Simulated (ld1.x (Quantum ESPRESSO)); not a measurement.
## How hard is this curium ultrasoft potential?

- Element: curium
- Generator: ld1.x (Quantum ESPRESSO) 7.5
- Type: ultrasoft
- Functional: LDA (PZ)
- Relativity: scalar-relativistic
- Frozen core: [Xe] 4f14 5d10
- Valence charge: 18
- Reference configuration: 5f7 6s2 6p6 6d1 7s2 7p0
- Partial waves: 6s (bound): rcut 1.75, rcutus 2.05 bohr; 7s (bound): rcut 1.75, rcutus 2.05 bohr; 6p (bound): rcut 2.20, rcutus 2.50 bohr; 7p (bound, empty): rcut 2.20, rcutus 2.50 bohr; 6d (bound): rcut 2.25, rcutus 2.90 bohr; 6d channel at 5.05 Ry: rcut 2.25, rcutus 2.90 bohr; 5f (bound): rcut 1.45, rcutus 1.90 bohr; 5f channel at 4.45 Ry: rcut 1.45, rcutus 1.90 bohr
- Local potential: all-electron potential smoothed inside 2.85 bohr (lloc = -1)
- Core correction: none
- Augmentation charge: PSQ, inside the norm-conserving radii

The pseudo-atom Hamiltonian at the reference potential is diagonalised in spherical Bessel functions j_l(qr) that vanish at 20 bohr, with q² up to the cutoff. All-electron valence levels (Ry): 6s -4.1362, 7s -0.3462, 6p -1.9182, 7p -0.0870, 6d -0.1603, 5f -0.5085.

Q: How do the lowest levels (Ry) of each channel move with the cutoff, and are there ghosts?

A:

| cutoff (Ry) | s #1 | s #2 | s #3 | p #1 | p #2 | d #1 | f #1 | Σ f·Δε (mRy) |
| --- | --- | --- | --- | --- | --- | --- | --- | --- |
| 8 | -4.0868 | -0.3246 | 0.0025 | -1.8930 | -0.0741 | -0.1464 | 0.0990 | 4561.1 |
| 15 | -4.1356 | -0.3438 | -0.0002 | -1.9179 | -0.0847 | -0.1604 | 0.0988 | 4260.9 |
| 25 | -4.1361 | -0.3466 | -0.0006 | -1.9183 | -0.0870 | -0.1606 | -0.4162 | 646.9 |
| 45 | -4.1362 | -0.3467 | -0.0006 | -1.9183 | -0.0871 | -0.1606 | -0.5075 | 7.1 |
| 60 | -4.1362 | -0.3467 | -0.0006 | -1.9183 | -0.0871 | -0.1606 | -0.5083 | 1.4 |
| 90 | -4.1362 | -0.3467 | -0.0006 | -1.9183 | -0.0871 | -0.1606 | -0.5085 | 0.2 |
| 400 | -4.1362 | -0.3467 | -0.0006 | -1.9183 | -0.0871 | -0.1606 | -0.5085 | 0.0 |

Result: no extra level below or beside the all-electron valence levels (s, p, d, f tested); 10 mRy is reached at 40 Ry and 1 mRy at 70 Ry.

Test run stopped at test 3 of 9 (negative rho).

Time and hardware: the calculation behind this took 3.2 s (wall time) on one thread (processor not recorded).
